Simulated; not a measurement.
`C=C([SiH3])C[SiH3]` + H₂S → `C=C([SiH3])S` + `C[SiH3]`  (substitution at a C–C bond)

Isolated molecules relaxed with PBE0-D4/def2-TZVP; ΔE leaves out vibrations. CBS: MP2 limit from def2 TZ/QZ plus the TZ coupled-cluster correction, frozen cores. This one scheme is used for every species. Functionals use def2-TZVPP. Each species was taken in one conformer, which may not be the lowest.

| level | ΔE (kJ/mol) |
| --- | --- |
| LDA (SPW92) | -4.0 |
| PBE-D4 | -6.7 |
| PBE | -11.5 |
| CCSD/def2-SVP | 9.7 |

(1) What does CCSD(T)/CBS give? (An estimate is asked.)

Largest T1 diagnostic among the species: 0.012.

## Answers

(1) The calculation gave: 0.0 kJ/mol. The listed levels differ from it by -4.0, -6.7, -11.5, 9.7 kJ/mol.

From BLYP to BHLYP (50 % exact exchange), in def2-TZVPP and without D4, ΔE moves by +9.3 kJ/mol. At CCSD(T), def2-SVP lies +9.3 kJ/mol from the extrapolated value and def2-TZVPP +1.7 kJ/mol. Leaving LDA and LC-ωPBE aside and taking each functional with its dispersion term where it has one, the values, not all of them listed here, spread over 8.7 kJ/mol, from r2SCAN-D4 to BHLYP-D4. LDA lies +7.5 kJ/mol from PBE without D4.

CCSD(T)/CBS has its own doubt, a few kJ/mol and more with outer-core shells, so smaller differences from it don't rank the levels.

Wall-clock times of runs on species here (3 to 15 atoms): PBE-D4/def2-TZVPP single point (4 runs), 0.2 to 4 s each; PBE0-D4/def2-TZVP vibrational analysis (4 runs), 2.9 s to 4.7 min each. They ran on 2 to 4 threads of Arm Neoverse V2 or Intel Xeon Platinum 8488C (where recorded). Some hosts were shared, and the program was a development build.
